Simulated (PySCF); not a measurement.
FLi, charge +1, doublet, geometry from GFN2-xTB (such geometries of metal compounds can be far from the true shape) (a state made from the parent by changing its charge; the spin is typed, not shown lowest).

The PySCF input:
```python
from pyscf import gto, scf, dft

mol = gto.M(
    atom='''
Li   -0.000000   -0.000000   -1.659744
F     0.000000    0.000000    0.553248
''',
    basis='6-311+g(2d,p)',
    charge=1,
    spin=1,
    verbose=5,
)

mf = dft.UKS(mol)
mf.xc = 'b3lyp'
mf = mf.density_fit(auxbasis='def2-universal-jkfit')
mf.kernel()
```

Question: What is the computed Mulliken (on the basis functions themselves) charges in atom order (DF-B3LYP/6-311+G(2d,p) run with PySCF)?

Answer: Li1 0.86, F2 0.14

Question: Predict the total energy from DF-B3LYP/6-311+G(2d,p).

Answer: -107.0560 Eh

Question: Give the <S^2> at the level DF-B3LYP/6-311+G(2d,p).

Answer: 0.752

Question: Give the HOMO energy at the level DF-B3LYP/6-311+G(2d,p).

Answer: -18.81 eV

Question: What is the computed nuclear repulsion energy (DF-B3LYP/6-311+G(2d,p))?

Answer: 6.4563 Eh

These values belong to the state on which the SCF converged, which isn't shown to be the lowest.
